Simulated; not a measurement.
Results at the PBE0-D4/def2-TZVP geometry: ideal-gas entropy at 298 K and 1 bar (rigid rotor, harmonic PBE0-D4/def2-TZVP) 335 J/(mol·K); HOMO–LUMO gap (B3LYP/def2-TZVPP) 6.30 eV; HOMO–LUMO gap (ωB97M-V/def2-TZVPP) 10.67 eV.

Each molecule was computed in one conformer, which needn't be the lowest.

Which molecule gave them?
A. `B[CH2][AlH][OH]`
B. `N/C=N/[SiH3]`
C. `[BH2][AlH][O]C`
D. `OB[CH2][AlH2]`

A. The others give `OB[CH2][AlH2]`: 333, 6.02, 10.27; `[BH2][AlH][O]C`: 345, 4.49, 8.98; `N/C=N/[SiH3]`: 320, 7.04, 11.69.

B3LYP here is the variant with VWN-RPA as its local correlation; programs differ in this.

Wall-clock times of runs on species here: PBE0-D4/def2-TZVP vibrational analysis (4 runs), 74 s to 2.6 min each. They ran on 2 threads of various Arm Neoverse and Intel Xeon processors. Shared hosts; development build.
